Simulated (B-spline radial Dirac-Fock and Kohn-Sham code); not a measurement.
## Compton profile of Fr¹⁵⁺

System: francium as Fr¹⁵⁺ in the configuration 1s2 2s2 2p6 3s2 3p6 3d10 4s2 4p6 4d10 4f14 5s2 5p6 5d4.

These are calculated numbers from a radial finite-basis atomic code; the model is the impulse approximation on Dirac-Fock orbitals of the configuration average with a finite nucleus. pz is in atomic units of momentum; subshell profiles are per electron, for a selection of subshells; open shells are spread over both j values by their weights.

```
 pz   J total   J 3s1/2   J 4s1/2   J 5p3/2   J 5d5/2
  0     5.115    0.0633     0.127     0.181     0.150
0.3     5.096    0.0632     0.126     0.181     0.150
0.4     5.081    0.0631     0.125     0.180     0.150
0.5     5.062    0.0630     0.124     0.180     0.150
0.6     5.038    0.0629     0.123     0.179     0.150
0.8     4.975    0.0625     0.120     0.177     0.149
  1     4.892    0.0621     0.116     0.173     0.149
1.2     4.789    0.0616     0.112     0.166     0.148
1.4     4.664    0.0609     0.107     0.157     0.146
1.6     4.521    0.0602     0.102     0.145     0.142
1.8     4.362    0.0594    0.0958     0.131     0.136
  2     4.192    0.0585    0.0898     0.116     0.129
2.5     3.749    0.0560    0.0743    0.0766     0.103
  3     3.341    0.0531    0.0593    0.0450    0.0730
  4     2.755    0.0464    0.0349    0.0169    0.0266
  5     2.372    0.0390    0.0204    0.0142   0.00959
  7     1.707    0.0250    0.0131   0.00907   0.00696
 10    0.9938    0.0110    0.0111   0.00174   0.00292
 15    0.4924   0.00495   0.00259   0.00116  0.000489
 20    0.2788   0.00470   0.00128  0.000367  0.000440
 30    0.1105   0.00185  0.000685  9.11e-05  0.000152
 40   0.05260  0.000393  0.000142  7.21e-05  3.55e-05
 60   0.01713  0.000153  3.95e-05  1.82e-05  2.39e-06
100  0.003885  7.39e-05  1.98e-05  1.17e-06    < 1e-6
```

J(0) = 5.115. The 5p3/2 subshell gives the largest part, 14 %.

Mean momentum ⟨p⟩ by subshell (a.u.): 1s1/2 100, 2s1/2 35.7, 2p1/2 46.6, 2p3/2 38.7, 3s1/2 17.9, 3p1/2 21.3, 3p3/2 18.9, 3d3/2 22.7, 3d5/2 22.0, 4s1/2 9.46, 4p1/2 10.7, 4p3/2 9.67, 4d3/2 10.8, 4d5/2 10.5, 4f5/2 11.4, 4f7/2 11.2, 5s1/2 4.73, 5p1/2 5.11, 5p3/2 4.73, 5d3/2 4.94, 5d5/2 4.82.
